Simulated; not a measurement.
Correlation energies from several functionals, in hartree. Species: Ne3+ [He] 2s2 2p3; Rh4+ [Kr] 4d5; N3+ [He] 2s2. Calculated with a radial shooting solver on a logarithmic mesh with Libxc functionals: non-relativistic Kohn-Sham, exchange-only B88, spin-polarised, spherical densities, point nucleus. Every spin shell is full or empty, so the densities are truly spherical. Functionals are evaluated on that one density, not self-consistently.

functional	Ne3+	Rh4+	N3+
PW92	-0.51003	-3.9646	-0.29209
PZ	-0.50109	-3.9559	-0.29167
Chachiyo	-0.49333	-3.9071	-0.28616
PBEsol	-0.24080	-2.4497	-0.12179
P86	-0.22198	-2.4445	-0.11432
PW91	-0.22491	-2.3418	-0.11314
TPSS	-0.20424	-2.1590	-0.10047
SCAN	-0.20106	-2.1410	-0.099915
r2SCAN	-0.20251	-2.1568	-0.10023
B95	-0.23384	-2.6358	-0.12489
Tao-Mo	-0.17223	-2.0770	-0.077109

Run times: 3 timed runs behind this needed 0.07 to 0.17 s of wall time each, on one thread (processor not recorded).
